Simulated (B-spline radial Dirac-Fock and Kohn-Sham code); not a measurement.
# Photoelectron lines of Th at 7370 eV

System: neutral thorium, configuration [Rn] 6d2 7s2.

Level of theory: the independent-particle Dirac-Slater model, thresholds from Dirac-Fock; a radial finite-basis atomic code. The asymmetry parameter β is from the dipole term alone. Kinetic energies are from the vacuum level. Open shells are spread statistically over j, without multiplet splitting.

The last column is dσ/dΩ = σ/(4π) · [1 + β P₂(cos θ)] at θ = 0° from the polarisation vector of linearly polarised light.

| subshell | electrons | binding (eV) | kinetic (eV) | σ (kb) | β | dσ/dΩ (kb/sr) |
| --- | --- | --- | --- | --- | --- | --- |
| 3s | 2 | 5200.1 | 2169.9 | 8.32 | 1.81 | 1.86 |
| 3p1/2 | 2 | 4846.3 | 2523.7 | 12.4 | 1.50 | 2.47 |
| 3p3/2 | 4 | 4062.3 | 3307.7 | 26.0 | 1.59 | 5.36 |
| 3d3/2 | 4 | 3501.6 | 3868.4 | 24.9 | 1.28 | 4.50 |
| 3d5/2 | 6 | 3343.0 | 4027.0 | 32.5 | 1.24 | 5.81 |
| 4s | 2 | 1344.9 | 6025.1 | 2.69 | 1.84 | 0.609 |
| 4p1/2 | 2 | 1186.1 | 6183.9 | 3.48 | 1.68 | 0.742 |
| 4p3/2 | 4 | 982.3 | 6387.7 | 6.62 | 1.75 | 1.45 |
| 4d3/2 | 4 | 727.5 | 6642.5 | 4.97 | 1.40 | 0.952 |
| 4d5/2 | 6 | 689.9 | 6680.1 | 6.48 | 1.28 | 1.18 |
| 4f5/2 | 6 | 353.4 | 7016.6 | 1.14 | 0.91 | 0.174 |
| 4f7/2 | 8 | 344.2 | 7025.8 | 1.39 | 0.87 | 0.207 |
| 5s | 2 | 307.0 | 7063.0 | 0.702 | 1.85 | 0.159 |
| 5p1/2 | 2 | 244.3 | 7125.7 | 0.827 | 1.70 | 0.178 |
| 5p3/2 | 4 | 198.1 | 7171.9 | 1.53 | 1.77 | 0.336 |
| 5d3/2 | 4 | 103.0 | 7267.0 | 0.914 | 1.42 | 0.176 |
| 5d5/2 | 6 | 96.13 | 7273.9 | 1.18 | 1.28 | 0.215 |
| 6s | 2 | 53.65 | 7316.4 | 0.149 | 1.85 | 0.0337 |
| 6p1/2 | 2 | 33.56 | 7336.4 | 0.151 | 1.70 | 0.0325 |
| 6p3/2 | 4 | 25.46 | 7344.5 | 0.261 | 1.78 | 0.0577 |
| 6d3/2 | 0.8 | 5.38 | 7364.6 | 0.0163 | 1.42 | 0.00313 |
| 6d5/2 | 1.2 | 5.05 | 7365.0 | 0.0197 | 1.28 | 0.00358 |
| 7s | 2 | 5.41 | 7364.6 | 0.0174 | 1.85 | 0.00395 |

Branching ratios of the spin-orbit partners (statistical value in brackets): 3p 2.10 (2.00), 3d 1.31 (1.50), 4p 1.90 (2.00), 4d 1.30 (1.50), 4f 1.21 (1.33), 5p 1.85 (2.00), 5d 1.29 (1.50), 6p 1.73 (2.00), 6d 1.21 (1.50).

Run: 6.2 s of CPU time on 1 thread of Intel(R) Xeon(R) Platinum 8488C (shared host), peak memory 0.51 GiB.

Values without a named source are computed, but for edge energies of neutral atoms, which are taken from tables.
